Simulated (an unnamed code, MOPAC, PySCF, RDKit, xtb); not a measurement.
Complex: H2 (SMILES [H][H]) (first 2 atoms) with C3H6O (SMILES CC(C)=O); geometry from B3LYP-D3(BJ)/def2-TZVP.
(charge 0, multiplicity 1):
| atom | x (Å) | y (Å) | z (Å) |
|---|---|---|---|
| H | -0.3482 | -0.2317 | -0.3703 |
| H | -0.2552 | -0.4321 | 0.3424 |
| C | 0.4779 | -0.2766 | 5.1418 |
| C | 0.2883 | 0.0225 | 3.6715 |
| C | 0.3503 | 1.4782 | 3.2671 |
| O | 0.0969 | -0.8574 | 2.8640 |
| H | 1.4693 | 0.0527 | 5.4638 |
| H | -0.2495 | 0.2783 | 5.7394 |
| H | 0.3699 | -1.3432 | 5.3235 |
| H | 0.2522 | 1.5743 | 2.1887 |
| H | -0.4518 | 2.0345 | 3.7593 |
| H | 1.2921 | 1.9242 | 3.5962 |

```
level                                                     interaction energy (meV)  minus MP2/CBS(aug-cc-pVDZ, aug-cc-pVTZ) + ΔCCSD(T)/aug-cc-pVDZ  cost
--------------------------------------------------------  ------------------------  --------------------------------------------------------------  ----
UFF                                                                           -4.8                                                            30.4     -
PM3                                                                            1.0                                                            36.2     -
GFN1-xTB                                                                     -29.9                                                             5.3     -
HF/aug-cc-pVDZ                                                                -3.5                                                            31.7     -
BLYP-D4/def2-TZVPPD                                                          -31.2                                                             3.9    ×1
revPBE/def2-TZVPPD                                                             1.9                                                            37.0    ×1
revPBE-D4/def2-TZVPPD                                                        -38.7                                                            -3.6    ×1
r2SCAN-D4/def2-TZVPPD                                                        -28.5                                                             6.6    ×1
B3LYP/3-21G (no counterpoise)                                               -116.5                                                           -81.3     -
B3LYP-D3(BJ)/def2-TZVPPD                                                     -35.5                                                            -0.3    ×1
PBE0/def2-TZVPPD                                                             -27.8                                                             7.3    ×1
BHLYP/def2-TZVPPD                                                            -23.1                                                            12.1    ×1
CAM-B3LYP/def2-TZVPPD                                                        -25.8                                                             9.4    ×2
MP2/CBS(aug-cc-pVDZ, aug-cc-pVTZ) + ΔCCSD(T)/aug-cc-pVDZ                     -35.2                                                             0.0   ×10
```

 The comparison column counts from a level with limits of its own.

The rows run from -116.5 (B3LYP/3-21G (no counterpoise)) to 1.9 meV (revPBE/def2-TZVPPD). The dispersion term adds -40.6 in revPBE-D4. The 4 functionals in def2-TZVPPD without D3 or D4 span 29.7, from PBE0 to revPBE.

Counterpoise-corrected where a basis set is named; no monomer relaxation. Rows marked so take none. RDKit's UFF carries no charges.

Cores are frozen in the correlated methods. CBS: X⁻³ extrapolation of the correlation energy, Hartree–Fock from the larger set. Rows in 3-21G carry no dispersion term and start afresh at each structure. The state that PM3 reach isn't checked.

Run with the unnamed code (Gaussian basis) for Hartree–Fock, density functionals and correlated methods; MOPAC for PM3 (differences of heats of formation); PySCF for 3-21G rows, the dispersion terms; RDKit for the force fields; xtb for the GFN methods. Each number belongs to the level named beside it.

Costs are rough ratios of core time to PBE/def2-TZVPPD (about 11 s over the structures, on one shared machine); a dash marks a level with no comparable run of its own.

The unnamed code is a quantum-chemistry and plane-wave program.
